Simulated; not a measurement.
Consider the formal exchange of groups at the Si–C bond: `C[SiH](F)Cl` + `CC(N)=S` → `CC(=S)[SiH](F)Cl` + CH₃NH₂.

Computed with an electronic-structure code on PBE0-D4/def2-TZVP structures; ΔE is electronic, products minus reactants. CCSD(T)/CBS adds triple-zeta CCSD(T) − MP2 to the extrapolated MP2 energy (def2 sets, frozen cores). Functionals use def2-TZVPP. One conformer a species, not always the lowest.

```csv
level,ΔE (kJ/mol)
B97M-V,130.0
PBE-QIDH,123.9
PBE,124.5
r2SCAN,132.1
LC-ωPBE,129.4
HF/def2-SVP,124.4
HF/def2-TZVPP,125.7
CCSD/CBS(def2),111.8
```

**Question.** What does CCSD(T)/CBS give? (Estimate.)

**Answer.** The program gave: +110.3 kJ/mol. The listed levels differ from it by 19.7, 13.6, 14.2, 21.8, 19.1, 14.1, 15.4, 1.5 kJ/mol.

Largest T1 diagnostic among the species: 0.016.

Leaving LDA and LC-ωPBE aside and taking each functional with its dispersion term where it has one, the values, not all of them listed here, spread over 16.5 kJ/mol, from BLYP-D4 to r2SCAN0-D4. LDA lies +11.8 kJ/mol from PBE without D4. At CCSD(T), def2-SVP lies −4.4 kJ/mol from the extrapolated value and def2-TZVPP −1.3 kJ/mol.

CCSD(T)/CBS has its own doubt, a few kJ/mol and more with outer-core shells, so smaller differences from it don't rank the levels.

Wall-clock times of runs on species here (7 to 10 atoms): BLYP-D4/def2-TZVPP single point (4 runs), 0.9 to 9.6 s each; PBE0-D4/def2-TZVP vibrational analysis (4 runs), 25 s to 8 min each. They ran on 2 to 4 threads of Arm Neoverse V2 (where recorded). Some hosts were shared, and the program was a development build.
